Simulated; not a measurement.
The numbers below are computed, except where a source is named.
Species: Gd2+. Configuration: [Kr] 4d10 4f7 5s2 5p4 5d1 6d2 (not the ground configuration). Code: a radial shooting solver on a logarithmic mesh with Libxc functionals. Model: Dirac Kohn-Sham, exchange-only PBE, spin-unpolarised, spherical densities, finite nucleus; open shells fill j = l - 1/2 first; Fermi nuclear charge, rms radius 5.1569 fm.

Radial electron density D(r) = 4 pi r^2 rho(r):

r (bohr),D(r) (e/bohr)
0.003221,24.91
0.00378,30.77
0.0044,37.19
0.005164,44.76
0.00606,52.99
0.007055,61.10
0.008279,69.47
0.009715,76.99
0.01131,82.68
0.01327,86.45
0.01558,87.50
0.01813,86.00
0.02128,82.59
0.02497,78.87
0.02907,77.06
0.03411,78.94
0.04003,85.66
0.0466,95.51
0.05469,106.2
0.06418,112.6
0.07471,111.3
0.08768,102.5
0.1029,91.24
0.1198,85.24
0.1406,87.96
0.165,96.24
0.192,99.83
0.2254,90.78
0.2645,70.31
0.3079,51.02
0.3613,41.89
0.424,44.68
0.4936,49.38
0.5792,47.40
0.6797,37.62
0.7913,26.42
0.9286,17.64
1.09,12.79
1.269,10.08
1.489,7.505
1.747,4.860
2.034,2.717
2.387,1.236
2.801,0.5399
3.261,0.3768
3.826,0.4752
4.49,0.5817
5.227,0.5266
6.134,0.3468
7.199,0.1682
8.381,0.06242
9.835,0.01494
11.54,0.002231
13.44,0.0002245

D(r) has 5 maxima, at r = 0.0152, 0.0673, 0.187, 0.518, 4.60 bohr, and minima at 0.0295, 0.124, 0.370, 3.26 bohr, inside which lie 2.02, 11.17, 29.30, 60.13 electrons.

Timing: the calculation behind this took 0.26 s of wall time on one thread (processor not recorded).
